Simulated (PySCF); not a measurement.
Ga2(mu-Cl)2(H)4 (Cl2Ga2H4), SMILES [Cl][GaH2].[Cl][GaH2] (of the two monomers; the molecule is their bridged dimer), neutral, multiplicity 1. Atoms are numbered in the order given.

```xyz
8

Ga     0.0000    -1.6924     0.0027
Ga     0.0000     1.6924     0.0027
Cl    -1.6973     0.0000    -0.0056
H      0.0000    -2.3075    -1.4353
H      0.0000    -2.2928     1.4470
Cl     1.6973     0.0000    -0.0056
H      0.0000     2.3075    -1.4353
H      0.0000     2.2928     1.4470
```
Charge 0, spin multiplicity 1.

Coordinates come from a PBE-D3(BJ)/def2-SVP optimisation. The isomer is the one that the SMILES or the coordinates give; other isomers of the formula were not compared.

Calculation: PBE-D3(BJ)/def2-SVP (PySCF).

Frequencies are harmonic and unscaled.

A small imaginary wavenumber (i) marks a very flat motion, where grid noise or a shallow saddle decides the sign.

Computed harmonic wavenumbers and intensities:
```csv
mode,ν (cm⁻¹),IR (km/mol),moving atoms (share of kinetic energy)
1,9i,0.5,"Cl 62 %, Ga 28 %, H 10 %"
2,128,0.0,"Ga 73 %, Cl 24 %"
3,187,0.0,"Cl 63 %, Ga 36 %"
4,268,125.5,"Cl 66 %, Ga 34 %"
5,278,36.6,"Cl 67 %, Ga 32 %"
6,287,0.0,"Cl 75 %, Ga 25 %"
7,427,0.0,H 96 %
8,430,0.0,H 100 %
9,437,0.0,H 95 %
10,456,42.4,H 91 %
11,620,0.0,H 95 %
12,671,206.9,H 97 %
13,680,327.5,H 98 %
14,694,0.0,H 98 %
15,1957,119.1,H 100 %
16,1959,0.0,H 100 %
17,1983,0.0,H 98 %
18,1985,318.3,H 98 %
```
